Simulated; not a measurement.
`[SiH3]B1C[SiH]1[SiH3]` + `O[SiH2]S` → `[SiH3]O[SiH2]S` + `[SiH3]B1C[SiH2]1`  (cleavage of the Si–Si bond)

Gas-phase electronic energies from the program, PBE0-D4/def2-TZVP geometries. CCSD(T)/CBS is the MP2 limit (def2-TZVPP, def2-QZVPP) plus CCSD(T) − MP2 in def2-TZVPP, frozen cores. Functionals use def2-TZVPP. B3LYP here is the variant with VWN-RPA as its local correlation; programs differ in this. Each species was taken in one conformer, which may not be the lowest.

Q: Is it downhill or uphill in electronic energy at CCSD(T)/CBS, and by how much? (An estimate is asked.)

A: The calculation gave: Downhill: ΔE = -90.1 kJ/mol.

Q: What do these levels give: PBE-D4, B2PLYP, PBE0, B3LYP, HF/def2-TZVPP, MP2/CBS(def2)? (Best estimate.)

A: Computed: PBE-D4 -63.9, B2PLYP -94.3, PBE0 -72.2, B3LYP -91.1, HF/def2-TZVPP -117.5, MP2/CBS(def2) -95.6 kJ/mol.

Largest T1 diagnostic among the species: 0.015.

From PBE to PBE0 (25 % exact exchange), in def2-TZVPP and without D4, ΔE moves by −8.7 kJ/mol. In def2-TZVPP, CCSD(T) changes the Hartree–Fock value by +27.6 kJ/mol (the triples alone add +4.6 kJ/mol) and MP2 changes it by +22.2 kJ/mol.

Wall-clock times of runs on species here (7 to 14 atoms): PBE-D4/def2-TZVPP single point (4 runs), 2.9 to 3.9 s each; CCSD(T)/def2-TZVPP single point (4 runs), 49 s to 13 min each. They ran on 2 to 4 threads of various AMD EPYC, Arm Neoverse and Intel Xeon processors. The hosts were shared, and the program was a development build.
